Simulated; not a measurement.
Input (wB97X-V/def2-TZVPD):

Input:
```yaml
crystal:
  periodic: [false, false, false]
  atoms:
    - {symbol: C, position_ang: [1.30511154, -0.19030126, 0.16000243]}
    - {symbol: C, position_ang: [0.10291222, -0.01500586, 0.01261670]}
    - {symbol: C, position_ang: [-1.21447998, 0.17708606, -0.14889130]}
    - {symbol: H, position_ang: [2.36004904, -0.34412407, 0.28933434]}
    - {symbol: H, position_ang: [-1.58759968, 1.04652208, -0.68808273]}
    - {symbol: H, position_ang: [-1.93371204, -0.53307168, 0.25638137]}
basis:
  gaussian:
    orbitals: def2-TZVPD
hamiltonian:
  xc: {name: wB97X-V}
total_charge: 1
output: {forces: true}
```

End of the output:

```
mean field evaluation 2: about -3146.3309 eV, gradient 2.7e1 eV
mean field evaluation 4: about -3147.9531 eV, gradient 1.9e0 eV
mean field evaluation 8: about -3147.9494 eV, gradient 7.3e-2 eV
mean field evaluation 16: about -3147.9494 eV, gradient 4.9e-5 eV
mean field -3147.94939857 eV, -115.6850066408 hartree, gradient 4.9e-5 eV, S^2 0.000000; 0 other end points of the search recorded, 0 dependent functions left out
the calculation of the forces begins
reference -3147.94939706 eV, -115.6850065854 hartree; 10, 10 occupied and 128, 128 virtual orbitals, 675 factors
Total energy: -3147.94939706 eV, -115.6850065854 hartree
Atom 0 at     1.305112    -0.190301     0.160002 Å, force    -0.224045     0.032669    -0.027467 eV/Å
Atom 1 at     0.102912    -0.015006     0.012617 Å, force     0.186411    -0.027181     0.022853 eV/Å
Atom 2 at    -1.214480     0.177086    -0.148891 Å, force    -0.076173     0.011107    -0.009339 eV/Å
Atom 3 at     2.360049    -0.344124     0.289334 Å, force     0.135480    -0.019755     0.016609 eV/Å
Atom 4 at    -1.587600     1.046522    -0.688083 Å, force     0.003077     0.065079    -0.039295 eV/Å
Atom 5 at    -1.933712    -0.533072     0.256381 Å, force    -0.024750    -0.061919     0.036638 eV/Å
Dipole moment:    -0.099818     0.014555    -0.012237 e Å
```
